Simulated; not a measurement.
`B[Si](B)(C)[SiH3]` + `CN[SiH2]Cl` → `BN(C)[SiH2]Cl` + `B[SiH](C)[SiH3]` at 600 K and 1 bar (cleavage of the B–Si bond).

Computed with an electronic-structure code on PBE0-D4/def2-TZVP structures; ΔE is electronic, products minus reactants. CBS: MP2 limit from def2 TZ/QZ plus the TZ coupled-cluster correction, frozen cores. One conformer a species, not always the lowest. Close contacts that the SMILES don't draw, and that count in the energies: H···B 1.31 Å in `B[Si](B)(C)[SiH3]`.

| species | CCSD(T)/CBS energy (Eh) | H − E (kJ/mol) | S (J/(mol·K)) |
| --- | --- | --- | --- |
| `B[Si](B)(C)[SiH3]` | -671.76307 | 362.2 | 509.7 |
| `CN[SiH2]Cl` | -845.29269 | 248.4 | 411.7 |
| `BN(C)[SiH2]Cl` | -870.71740 | 291.0 | 452.8 |
| `B[SiH](C)[SiH3]` | -646.38404 | 312.6 | 486.6 |

H − E and S are ideal-gas, rigid-rotor, harmonic terms from PBE0-D4/def2-TZVP, for one conformer and one mirror image of each species. 1 Eh = 2625.50 kJ/mol, R = 8.31446 J/(mol·K).

Q: By hand: ΔE, ΔH, ΔS and ΔG.

A: ΔE = (-870.71740) + (-646.38404) − (-671.76307) − (-845.29269) = -0.04568 Eh = -119.9 kJ/mol. Δ(H − E) = 291.0 + 312.6 − 362.2 − 248.4 = -7.0, so ΔH = -126.9 kJ/mol. ΔS = 452.8 + 486.6 − 509.7 − 411.7 = 18.0 J/(mol·K). ΔG = -126.9 − 600 × (18.0)/1000 = -137.7 kJ/mol.

Q: By hand: the equilibrium constant, and the temperature at which ΔG would vanish if ΔH and ΔS stayed fixed.

A: log₁₀ K = −ΔG/(RT ln 10) = 12.0. ΔH and −TΔS have one sign here, so there is no such temperature.

ΔH outweighs TΔS. A doubt of 5 kJ/mol in ΔE shifts log₁₀ K by 0.4 here. Other conformers and mirror images would add mixing entropy, several J/(mol·K) or more a flexible species. Modes under 60 cm⁻¹, often nearly free rotors, make the harmonic entropy too high. These are equilibria of isolated gas molecules and say nothing of rates. Largest T1 diagnostic: 0.013 (customary marks: 0.02 for closed shells, 0.045 for open ones).

Wall-clock times of runs on species here (10 to 15 atoms): PBE0-D4/def2-TZVP relaxation (4 runs), 26 to 53 s each; PBE0-D4/def2-TZVP vibrational analysis (4 runs), 2.5 to 3.2 min each. They ran on 2 to 4 threads of Arm Neoverse V1 or Intel Xeon Platinum 8259CL (where recorded). Some hosts were shared, and the program was a development build.
